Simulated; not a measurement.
# Worked example: C3H3FO3 → C3H2O3 + HF

Species: C3H3FO3 `O=C1OCC(F)O1`, singlet; C3H2O3 `O=c1occo1`, singlet; HF (hydrogen fluoride), singlet. 

Shapes, held fixed at every level: PBE0-D4/def2-TZVP. Programs: an electronic-structure code. The zero-point and thermal change to 298 K, harmonic and unscaled (PBE0-D4/def2-TZVP), is -12.9 kJ/mol.

At CCSD(T)/CBS estimate; 1 Eh = 2625.50 kJ/mol:

```
species  energy (Eh)
C3H3FO3  -441.271362
 C3H2O3  -340.847799
     HF  -100.395703
```

Work out ΔH(298 K) of the reaction at this level.


1. Products less reactants: (-340.847799) + (-100.395703) − [(-441.271362)] = 0.027860 Eh = +73.1 kJ/mol.
2. With the thermal change: +73.1 + (-12.9) = +60.2 kJ/mol.

Other levels give +64.5 (B3LYP-D4/def2-TZVPP) to +83.4 kJ/mol (r2SCAN0-D4/def2-TZVPP). No measured value is set beside it here. The CBS estimate extrapolates MP2 from def2-TZVPP and def2-QZVPP and adds CCSD(T) − MP2 in the triple-zeta set, cores frozen.

Run times: 18 of the runs behind this (inputs of 2 to 10 atoms) took 0.2 s to 5.6 min of wall time each (median 2.9 s), on 2 to 4 threads of Arm Neoverse V1 or Arm Neoverse V2 (where recorded). Some hosts were shared, so the times are rough. The program was a development build.
